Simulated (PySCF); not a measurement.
## Indirect couplings

Cartesian coordinates in Å; atom numbers follow the order of the lines, from 1:
```xyz
10

Cu    0.302   -0.837    0.129
As    0.324   -0.830    2.431
H     1.040    0.269    3.182
H     0.926   -1.993    3.184
H    -0.975   -0.761    3.202
Se    0.267   -0.868   -2.128
C    -0.352    0.974   -2.437
H    -1.358    1.133   -2.027
H    -0.391    1.128   -3.524
H     0.341    1.709   -2.008
```

Method: PBE/pcJ-1 (pcSseg-1 on As, pcSseg-1 on Cu, pcSseg-1 on Se) (without the spin–dipole term)//PBE0-D3(BJ)/def2-SVP, PySCF; isolated molecule, single conformer, non-relativistic. Couplings are averaged over pairs made equivalent by symmetry, fast rotation or ring inversion, so a value needn't be that of the named pair in this geometry, while other rotamers aren't included; one pair stands for each set, and the list holds those of at least 1.5 Hz over up to four bonds.

Isotopes: ¹³C, ¹H.

| pair | bonds | J (Hz) |
| --- | --- | --- |
| C7, H8 | 1 | ? |
| H3, H4 | 2 | -8.4 |
| H8, H9 | 2 | ? |

Problem. Estimate the withheld couplings, with signs.

Solution. 
- ¹J(C7,H8) = 133.8 Hz (bond length 1.098 Å)
- ²J(H8,H9) = -9.8 Hz (mean over equivalent pairs that range from -10.6 to -8.2 Hz in this conformer)

Relativistic effects of the heavier atoms present are left out.

Run time: the PySCF run behind this (10 atoms in its input) took 48 s on one thread of Arm Neoverse V1, with a peak memory of 0.96 GiB. The host was shared with other jobs.
